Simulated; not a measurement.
All-electron atom: Am+ in [Rn] 5f7 7s1 (the NIST ground configuration). All-electron calculation, scalar-relativistic Kohn-Sham, PBE, spin-unpolarised, spherical densities, point nucleus. Program: a radial shooting solver on a logarithmic mesh with Libxc functionals.

Radial electron density D(r) = 4 pi r^2 rho(r):

r (bohr)  D(r) (e/bohr)
0.00102           27.20
0.001206          33.40
0.001416          40.36
0.001674          48.86
0.001965          58.11
0.002324          68.98
0.002728          80.26
0.003227          92.73
0.003787          104.7
0.004479          116.6
0.005257          126.4
0.006218          134.1
0.007297          138.2
0.008632          138.4
0.01013           135.0
0.01198           129.1
0.01406           123.5
0.01663           121.2
0.01952           125.3
0.02309           137.8
0.0271            155.9
0.03206           175.5
0.03762           187.3
0.0445            186.1
0.05222           172.7
0.06177           155.5
0.07249           149.3
0.08575           159.7
0.1006            176.8
0.119             181.5
0.1397            162.4
0.1653            130.4
0.1939            113.9
0.2294            121.3
0.2692            133.1
0.3185            123.8
0.3737            93.45
0.4421            61.65
0.5188            47.06
0.6137            43.69
0.7202            40.00
0.8519            31.58
0.9997            23.08
1.183             16.88
1.388             13.00
1.642             9.451
1.927             6.220
2.279             3.496
2.674             1.849
3.164            0.9482
3.713            0.5326
4.392            0.2906
5.154            0.1450
6.097           0.05601
7.154           0.01704
8.463          0.003389
9.932         0.0004866

D(r) has 4 maxima, at r = 0.00803, 0.0404, 0.113, 0.278 bohr, and minima at 0.0164, 0.0713, 0.199 bohr, inside which lie 1.83, 10.80, 30.13 electrons.

The calculation behind this took 0.24 s (wall time) on one thread (processor not recorded).
